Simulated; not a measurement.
C2H6F2Si can be A, `C[SiH](F)CF`, or B, `C[Si](C)(F)F`.

Computed with an electronic-structure code on PBE0-D4/def2-TZVP structures; ΔE is electronic, products minus reactants. CCSD(T)/CBS is the MP2 limit (def2-TZVPP, def2-QZVPP) plus CCSD(T) − MP2 in def2-TZVPP, frozen cores. Functionals use def2-TZVPP. B3LYP here is the variant with VWN-RPA as its local correlation; programs differ in this. Each species was taken in one conformer, which may not be the lowest.

(1) Which is lower in electronic energy at CCSD(T)/CBS, and by how much? (An estimate is asked.)

(2) Give E(B) − E(A) in kcal/mol with B2PLYP, r2SCAN-D4, PBE0-D4, B3LYP-D4, ωB97M-V, B3LYP, PBE-D4. (Estimate.)

Largest T1 diagnostic: 0.011.

Results:

(1) The calculation gave: B, by 68.3 kcal/mol.

(2) The calculation gave: B2PLYP -67.1, r2SCAN-D4 -67.8, PBE0-D4 -65.7, B3LYP-D4 -65.6, ωB97M-V -66.9, B3LYP -65.2, PBE-D4 -63.7. None reverses the order clearly.

From PBE to PBE0 (25 % exact exchange), in def2-TZVPP and without D4, E(B) − E(A) moves by −2.0 kcal/mol.

Wall times of runs on species here (11 atoms): PBE-D4/def2-TZVPP single point (2 runs), 2 to 2.3 s each; CCSD(T)/def2-TZVPP single point (2 runs), 2.4 to 2.7 min each. They ran on 4 threads of Arm Neoverse V2. The hosts were shared, and the program was a development build.
